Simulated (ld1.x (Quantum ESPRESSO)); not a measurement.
## neptunium (Np): excitation energies, all-electron against TM

neptunium (Np), norm-conserving Troullier–Martins (Kleinman–Bylander form), made with ld1.x (Quantum ESPRESSO) 7.5 (PBE, scalar-relativistic). Core [Xe] 4f14 5d10, reference 5f4 6s2 6p6 6d1 7s0 7p0 (charge +2). Waves: 6s (bound): rc 1.96 bohr; 6d (bound): rc 2.74 bohr; 5f (bound): rc 1.06 bohr; 6p (bound): rc 2.70 bohr. Local part: the p channel. Core correction: none.

Energies are relative to the spin-unpolarised reference configuration 5f4 6s2 6p6 6d1 7s0 7p0; without spin polarisation the order of configurations can differ from experiment. Not all tests gave a result: 1 of 7 tests not solved or not reliable. Left out of the table: 5f4 6s2 6p6 6d1 7s0 7p2 (solver errors, printed error -7.6 eV).

```json
{"valence configuration": "5f4 6s2 6p6 6d1 7s2 7p0", "charge": "0", "ΔE all-electron (eV)": "-19.071", "error AE − PS (meV)": "+4693"}
{"valence configuration": "5f4 6s2 6p6 6d1 7s1 7p0", "charge": "+1", "ΔE all-electron (eV)": "-12.254", "error AE − PS (meV)": "+3047"}
{"valence configuration": "5f4 6s2 6p6 6d0 7s0 7p0", "charge": "+3", "ΔE all-electron (eV)": "18.348", "error AE − PS (meV)": "-9.2"}
{"valence configuration": "5f4 6s2 6p5 6d1 7s2 7p0", "charge": "+1", "ΔE all-electron (eV)": "9.351", "error AE − PS (meV)": "+7212"}
{"valence configuration": "5f3 6s2 6p6 6d2 7s2 7p0", "charge": "0", "ΔE all-electron (eV)": "-15.827", "error AE − PS (meV)": "+6825"}
{"valence configuration": "5f4 6s2 6p6 6d1 7s1.5 7p0", "charge": "+0.5", "ΔE all-electron (eV)": "-16.306", "error AE − PS (meV)": "+3997"}
```

These tests converged, but a pseudo level misses the all-electron one widely, so the file describes the atom poorly there or has found another state: 5f4 6s2 6p6 6d1 7s2 7p0: 5f by 2.8 eV; 5f4 6s2 6p6 6d1 7s1 7p0: 7s by 2.2 eV; 5f4 6s2 6p6 6d0 7s0 7p0: empty 7s by 5.3 eV (a node warning on the way); 5f4 6s2 6p5 6d1 7s2 7p0: 5f by 4.0 eV; 5f3 6s2 6p6 6d2 7s2 7p0: 5f by 3.9 eV; 5f4 6s2 6p6 6d1 7s1.5 7p0: 5f by 2.4 eV.

Note: ghost state, extra bound levels that the all-electron valence spectrum of the same l lacks: p at -10.6 eV. A true bound ghost makes a file unfit for plane-wave use.

The calculation behind this needed 2.1 s of wall time on one thread (processor not recorded).
